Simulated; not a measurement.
Ideal-gas functions of ClF₂HSi, SMILES `F[SiH](F)Cl` at 500 K and 1 bar, from a frequency run at PBE0-D4/def2-TZVP.

Molar mass 102.54 g/mol, point group Cs (symmetry number 1), electronic degeneracy 1, moments of inertia 71.743, 145.908, 197.25 u Å². Harmonic wavenumbers (cm⁻¹, unscaled): 226, 274, 364, 579, 827, 830, 904, 985, 2337.

Use S(trans) = R[1.5 ln M + 2.5 ln T − 1.1517]; rotational temperatures θ = 24.2544 K / I; S(rot) = R[ln(√π/σ · √(T³/θAθBθC)) + 1.5]; for each mode x = 1.438777 ν̃/T, S = R[x/(eˣ − 1) − ln(1 − e⁻ˣ)] and H = RT x/(eˣ − 1); 1 cm⁻¹ = 0.0119627 kJ/mol; R = 8.31446 J/(mol·K).

Question: By hand: the entropy, in J/(mol·K).

Answer: Translation 177.3. Rotation: θ = 0.3381, 0.1662, 0.123 K, giving 115.4. Vibration, mode by mode: 12.04, 10.50, 8.30, 4.97, 2.83, 2.81, 2.37, 1.97, 0.08, in all 45.9. Electronic 0.0. Sum 338.6 J/(mol·K).

Question: By hand: H − E and G − E in kJ/mol, counted from the electronic energy.

Answer: Zero-point energy ½ × 7326 × 0.0119627 = 43.8; thermal vibration 13.3; translation, rotation and pV give 4 RT = 16.6. H − E = 73.7 kJ/mol, and G − E = 73.7 − 500 × 338.6/1000 = -95.6 kJ/mol.

Vibration gives 14 % of the entropy.

Wall-clock times of runs on this molecule (5 atoms): PBE0-D4/def2-TZVP relaxation, 26 s; PBE0-D4/def2-TZVP vibrational analysis, 52 s. They ran on 2 threads (processor not recorded). The program was a development build.
